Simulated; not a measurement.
The numbers below are computed, except where a source is named.
Species: neutral fermium. Configuration: [Rn] 5f12 7s2.

Level of theory: scalar-relativistic Kohn-Sham, LDA (Slater exchange, VWN5 correlation), spin-polarised, spherical densities, finite nucleus; open shells are filled with parallel spins first (spin-orbit coupling, left out, can overturn this in heavy ions); Fermi nuclear charge, rms radius 5.89 fm (estimated from 0.836 A^(1/3) + 0.57 fm) (a radial shooting solver on a logarithmic mesh with Libxc functionals).

Energy parts (eV):
part                       energy
total                  -943587.26
kinetic                1152425.83
electron-nucleus      -2428810.48
Hartree                 347329.31
exchange-correlation    -14531.91

Orbitals (lengths in bohr, moments of r in powers of bohr):
orbital  occ.  eigenvalue (eV)      <r>
1s up       1        -142456.8  0.01201
1s down     1        -142456.8  0.01201
2s up       1        -27529.39  0.05035
2s down     1        -27529.37  0.05035
2p up       3        -22141.42  0.04812
2p down     3        -22141.41  0.04812
3s up       1        -7130.180   0.1302
3s down     1        -7129.905   0.1302
3p up       3        -5662.617   0.1364
3p down     3        -5662.328   0.1364
3d up       5        -4546.871   0.1247
3d down     5        -4546.634   0.1247
4s up       1        -1899.458   0.2796
4s down     1        -1899.255   0.2796
4p up       3        -1421.630   0.3049
4p down     3        -1421.441   0.3049
4d up       5        -996.9108   0.3151
4d down     5        -996.7026   0.3150
4f up       7        -567.0561   0.3047
4f down     7        -566.7680   0.3047
5s up       1        -436.4195   0.5666
5s down     1        -435.5800   0.5663
5p up       3        -282.6332   0.6432
5p down     3        -281.6072   0.6428
5d up       5        -137.1075   0.7433
5d down     5        -135.9553   0.7430
5f up       7          -5.6761    1.118
5f down     5          -4.6147    1.134
6s up       1         -60.5538    1.251
6s down     1         -59.5803    1.254
6p up       3         -25.4883    1.607
6p down     3         -24.8135    1.616
7s up       1          -4.2851    3.786
7s down     1          -4.2023    3.821

The highest occupied level is 7s down at -4.202 eV. The spin density at the nucleus is -0.17 e/bohr^3 (1s 0.01, 2s -1.97, 3s -8.26, 4s 5.84, 5s -27.99, 6s 25.39, 7s 6.83).

Cost: the calculation behind this needed 4.5 s on one thread (processor not recorded).
